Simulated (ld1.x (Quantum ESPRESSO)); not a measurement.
## Scattering properties, PAW potential for Tc (Z = 43)

```
Element                 : Tc (Z = 43)
Generator               : ld1.x (Quantum ESPRESSO) 7.5
Type                    : PAW
Functional              : PBE
Relativity              : scalar-relativistic
Frozen core             : [Ar] 3d10
Valence charge          : 15
Reference configuration : 4s2 4p6 4d4 5s0 5p0 (charge +3)
Partial waves           : 4s (bound): rcut 1.35, rcutus 1.65 bohr; 5s (bound, empty): rcut 1.35, rcutus 1.65 bohr; 4p (bound): rcut 1.55, rcutus 1.80 bohr; 5p (bound, empty): rcut 1.55, rcutus 1.80 bohr; 4d (bound): rcut 1.65, rcutus 2.10 bohr; 4d channel at 1.25 Ry: rcut 1.65, rcutus 2.10 bohr
Local potential         : all-electron potential smoothed inside 1.25 bohr (lloc = -1)
Core correction         : Bessel-smoothed model core, default radius (core density twice the valence density)
Augmentation charge     : GAUSS, radius 1.50 bohr
```

The phase is arctan(r·u′/u) with u = r·R(r), unwrapped; energies in Ry, scanned from -10 to 5 Ry. A pole is an energy at which the radial function vanishes at the test radius. The pseudo phase is shifted by a multiple of π to meet the all-electron one at the reference energy, and phase errors are pseudo minus all-electron; the curves can meet again beyond the range given. Levels narrower than the energy grid can be missing from the lists of poles.

For each channel, where are the poles, and over which energies does the pseudopotential scatter like the atom?

| channel | radius (bohr) | reference energy (Ry) | poles, all-electron | poles, pseudo | unbroken range about the reference energy with phases within 0.05 rad | phase error 1 Ry above the reference energy (rad) |
| --- | --- | --- | --- | --- | --- | --- |
| s | 2.30 | -2.04 | -7.54, 2.02 | -7.54, 3.69 | below 2.6 | +0.004 |
| p | 2.30 | -1.57 | -5.36, 3.54 | -5.36, 3.48 | the whole range | -0.002 |
| d | 2.30 | -2.58 | -1.97 | -1.97 | the whole range | -0.001 |

The ghost test of this file was not conclusive. Its overlap operator is not positive definite in a basis up to 400 Ry (lowest eigenvalue s -2.00, p -0.06), so the file is unfit for use: the generalised eigenproblem breaks down once the basis is large enough, and its test numbers describe a broken file.

Phases in the s channel:

```json
{"E (Ry)": "-10.00", "all-electron": "1.395", "pseudo": "1.395"}
{"E (Ry)": "-9.76", "all-electron": "1.390", "pseudo": "1.391"}
{"E (Ry)": "-9.52", "all-electron": "1.385", "pseudo": "1.385"}
{"E (Ry)": "-9.28", "all-electron": "1.380", "pseudo": "1.380"}
{"E (Ry)": "-9.04", "all-electron": "1.373", "pseudo": "1.373"}
{"E (Ry)": "-8.80", "all-electron": "1.364", "pseudo": "1.364"}
{"E (Ry)": "-8.56", "all-electron": "1.352", "pseudo": "1.353"}
{"E (Ry)": "-8.32", "all-electron": "1.334", "pseudo": "1.334"}
{"E (Ry)": "-8.08", "all-electron": "1.298", "pseudo": "1.298"}
{"E (Ry)": "-7.84", "all-electron": "1.159", "pseudo": "1.159"}
{"E (Ry)": "-7.60", "all-electron": "-1.448", "pseudo": "-1.448"}
{"E (Ry)": "-7.36", "all-electron": "-1.681", "pseudo": "-1.680"}
{"E (Ry)": "-7.12", "all-electron": "-1.726", "pseudo": "-1.725"}
{"E (Ry)": "-6.88", "all-electron": "-1.748", "pseudo": "-1.748"}
{"E (Ry)": "-6.64", "all-electron": "-1.764", "pseudo": "-1.763"}
{"E (Ry)": "-6.40", "all-electron": "-1.777", "pseudo": "-1.776"}
{"E (Ry)": "-6.16", "all-electron": "-1.789", "pseudo": "-1.788"}
{"E (Ry)": "-5.92", "all-electron": "-1.800", "pseudo": "-1.800"}
{"E (Ry)": "-5.68", "all-electron": "-1.812", "pseudo": "-1.812"}
{"E (Ry)": "-5.44", "all-electron": "-1.825", "pseudo": "-1.825"}
{"E (Ry)": "-5.20", "all-electron": "-1.839", "pseudo": "-1.838"}
{"E (Ry)": "-4.96", "all-electron": "-1.854", "pseudo": "-1.854"}
{"E (Ry)": "-4.72", "all-electron": "-1.872", "pseudo": "-1.871"}
{"E (Ry)": "-4.48", "all-electron": "-1.891", "pseudo": "-1.891"}
{"E (Ry)": "-4.24", "all-electron": "-1.915", "pseudo": "-1.914"}
{"E (Ry)": "-4.00", "all-electron": "-1.942", "pseudo": "-1.941"}
{"E (Ry)": "-3.76", "all-electron": "-1.975", "pseudo": "-1.974"}
{"E (Ry)": "-3.52", "all-electron": "-2.016", "pseudo": "-2.015"}
{"E (Ry)": "-3.28", "all-electron": "-2.068", "pseudo": "-2.067"}
{"E (Ry)": "-3.04", "all-electron": "-2.137", "pseudo": "-2.136"}
{"E (Ry)": "-2.80", "all-electron": "-2.230", "pseudo": "-2.229"}
{"E (Ry)": "-2.56", "all-electron": "-2.362", "pseudo": "-2.361"}
{"E (Ry)": "-2.32", "all-electron": "-2.555", "pseudo": "-2.554"}
{"E (Ry)": "-2.08", "all-electron": "-2.835", "pseudo": "-2.835"}
{"E (Ry)": "-1.84", "all-electron": "-3.203", "pseudo": "-3.203"}
{"E (Ry)": "-1.60", "all-electron": "-3.586", "pseudo": "-3.585"}
{"E (Ry)": "-1.36", "all-electron": "-3.893", "pseudo": "-3.890"}
{"E (Ry)": "-1.12", "all-electron": "-4.107", "pseudo": "-4.103"}
{"E (Ry)": "-0.88", "all-electron": "-4.253", "pseudo": "-4.248"}
{"E (Ry)": "-0.64", "all-electron": "-4.356", "pseudo": "-4.350"}
{"E (Ry)": "-0.40", "all-electron": "-4.431", "pseudo": "-4.423"}
{"E (Ry)": "-0.16", "all-electron": "-4.487", "pseudo": "-4.479"}
{"E (Ry)": "0.08", "all-electron": "-4.532", "pseudo": "-4.522"}
{"E (Ry)": "0.32", "all-electron": "-4.568", "pseudo": "-4.556"}
{"E (Ry)": "0.56", "all-electron": "-4.598", "pseudo": "-4.584"}
{"E (Ry)": "0.80", "all-electron": "-4.623", "pseudo": "-4.607"}
{"E (Ry)": "1.04", "all-electron": "-4.645", "pseudo": "-4.627"}
{"E (Ry)": "1.28", "all-electron": "-4.664", "pseudo": "-4.643"}
{"E (Ry)": "1.52", "all-electron": "-4.681", "pseudo": "-4.656"}
{"E (Ry)": "1.76", "all-electron": "-4.697", "pseudo": "-4.668"}
{"E (Ry)": "2.00", "all-electron": "-4.711", "pseudo": "-4.678"}
{"E (Ry)": "2.24", "all-electron": "-4.725", "pseudo": "-4.686"}
{"E (Ry)": "2.48", "all-electron": "-4.738", "pseudo": "-4.692"}
{"E (Ry)": "2.72", "all-electron": "-4.750", "pseudo": "-4.698"}
{"E (Ry)": "2.96", "all-electron": "-4.762", "pseudo": "-4.702"}
{"E (Ry)": "3.20", "all-electron": "-4.774", "pseudo": "-4.706"}
{"E (Ry)": "3.44", "all-electron": "-4.786", "pseudo": "-4.709"}
{"E (Ry)": "3.68", "all-electron": "-4.798", "pseudo": "-4.712"}
{"E (Ry)": "3.92", "all-electron": "-4.811", "pseudo": "-4.715"}
{"E (Ry)": "4.16", "all-electron": "-4.824", "pseudo": "-4.718"}
{"E (Ry)": "4.40", "all-electron": "-4.838", "pseudo": "-4.722"}
{"E (Ry)": "4.64", "all-electron": "-4.853", "pseudo": "-4.725"}
{"E (Ry)": "4.88", "all-electron": "-4.869", "pseudo": "-4.729"}
```

Time and hardware: the run behind this took 1.7 s on one thread (processor not recorded).
